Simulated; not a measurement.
Consider the formal exchange of groups at the Si–Cl bond: `CO[SiH](Cl)OC` + `C#C` → `C#C[SiH](OC)OC` + HCl.

Isolated molecules relaxed with PBE0-D4/def2-TZVP; ΔE leaves out vibrations. CBS: MP2 limit from def2 TZ/QZ plus the TZ coupled-cluster correction, frozen cores. This one scheme is used for every species. DFT in def2-TZVPP. One conformer a species, not always the lowest.

```json
{"species": "`CO[SiH](Cl)OC`", "PBE0-D4 energy (Eh)": "-980.29058"}
{"species": "`C#C`", "PBE0-D4 energy (Eh)": "-77.25790"}
{"species": "`C#C[SiH](OC)OC`", "PBE0-D4 energy (Eh)": "-596.85768"}
{"species": "HCl", "PBE0-D4 energy (Eh)": "-460.66564"}
```

(1) Work out ΔE.

Largest T1 diagnostic among the species: 0.013.

## Answers

(1) ΔE = (-596.85768) + (-460.66564) − (-980.29058) − (-77.25790) = 0.02516 Eh = +66.1 kJ/mol. CCSD(T)/CBS gives +66.0 kJ/mol.

In def2-TZVPP, CCSD(T) changes the Hartree–Fock value by −10.9 kJ/mol (the triples alone add −1.5 kJ/mol) and MP2 changes it by −8.7 kJ/mol.

Wall-clock times of runs on species here: PBE0-D4/def2-TZVP relaxation (4 runs), 0.65 to 49 s each. They ran on 2 threads of AMD EPYC 7R13 (where recorded), plus one NVIDIA H100 GPU for 2 of the runs. Some shared hosts and GPUs; development build.
